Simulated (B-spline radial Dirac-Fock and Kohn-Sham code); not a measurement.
# Binding energies of Bh⁸⁶⁺ at several levels of theory

System: bohrium as Bh⁸⁶⁺ in the configuration [Ar] 3d3 (predicted ground configuration).

The density-functional columns are spherical, spin-unpolarised Dirac-Kohn-Sham results without Breit or QED terms: −ε is minus the orbital energy of the initial state and ΔSCF the difference of two total energies. The reference in the last column comes from ΔSCF Dirac-Fock with Breit, self-energy and vacuum polarisation, finite nucleus, configuration average. All numbers are from a B-spline atomic structure program, in eV; a selection of levels is shown. For the 1s level of heavy atoms much of the gap between ΔSCF and the reference is the Breit and QED part, -1272.1 eV here; for other levels the error of the functional can be larger.

```tsv
level	LDA −ε	LDA ΔSCF	Dirac-Fock
K (1s)	177043.1	178124.4	176823.9
L1 (2s)	41316.1	41576.7	41521.8
L2 (2p1/2)	40455.1	40790.0	40546.0
L3 (2p3/2)	31977.4	32221.7	32158.0
M1 (3s)	15825.7	15930.6	15942.7
M2 (3p1/2)	15472.5	15586.3	15533.3
M3 (3p3/2)	13228.8	13324.5	13311.3
M4,5 (3d)	12495.4	12605.3	12591.8
```

Values without a named source are computed, but for edge energies of neutral atoms, which are taken from tables.
